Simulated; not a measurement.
Values are calculated unless marked as measured or tabulated.
Species: P4+. Configuration: [Ne] 3s0.5 4s0.5 (fractional occupations, a model configuration).

Level of theory: non-relativistic Kohn-Sham, OLYP, spin-polarised, spherical densities, point nucleus; open shells are filled with parallel spins first (a radial shooting solver on a logarithmic mesh with Libxc functionals).

Energy parts (hartree):
part                      energy
total                 -336.58288
kinetic                336.20831
electron-nucleus      -776.90724
Hartree                125.78205
exchange-correlation   -21.66600

Orbitals (lengths in bohr, moments of r in powers of bohr; r(max) is where P^2 peaks):
[
 {"orbital": "1s up", "occ.": "1", "eigenvalue (hartree)": "-78.68771", "<r^2>": "0.01453", "r(max)": "0.06804"},
 {"orbital": "1s down", "occ.": "1", "eigenvalue (hartree)": "-78.68148", "<r^2>": "0.01453", "r(max)": "0.06804"},
 {"orbital": "2s up", "occ.": "1", "eigenvalue (hartree)": "-8.61783", "<r^2>": "0.3181", "r(max)": "0.4195"},
 {"orbital": "2s down", "occ.": "1", "eigenvalue (hartree)": "-8.60917", "<r^2>": "0.3182", "r(max)": "0.4196"},
 {"orbital": "2p up", "occ.": "3", "eigenvalue (hartree)": "-6.83423", "<r^2>": "0.2874", "r(max)": "0.3536"},
 {"orbital": "2p down", "occ.": "3", "eigenvalue (hartree)": "-6.82585", "<r^2>": "0.2877", "r(max)": "0.3536"},
 {"orbital": "3s up", "occ.": "0.5", "eigenvalue (hartree)": "-2.22872", "<r^2>": "2.835", "r(max)": "1.413"},
 {"orbital": "4s up", "occ.": "0.5", "eigenvalue (hartree)": "-1.01959", "<r^2>": "12.50", "r(max)": "3.260"}
]

The highest occupied level is 4s up at -27.744 eV. Summed over all electrons, <r^2> = 10.06 bohr^2, which gives a Langevin (diamagnetic) susceptibility term of -7.97 x 10^-6 cm^3/mol. Virial ratio -V/T = 2.00111. Spin moment in Bohr magnetons: 1. The spin density at the nucleus is 6.786 e/bohr^3 (1s 0.097, 2s 0.023, 3s 5.188, 4s 1.477), a Fermi contact field of 356 T. The density falls to 0.001 e/bohr^3 at r = 3.81 bohr. The electron density at the nucleus is 2183 e/bohr^3.

Time and hardware: the calculation behind this took 0.11 s on one thread (processor not recorded).
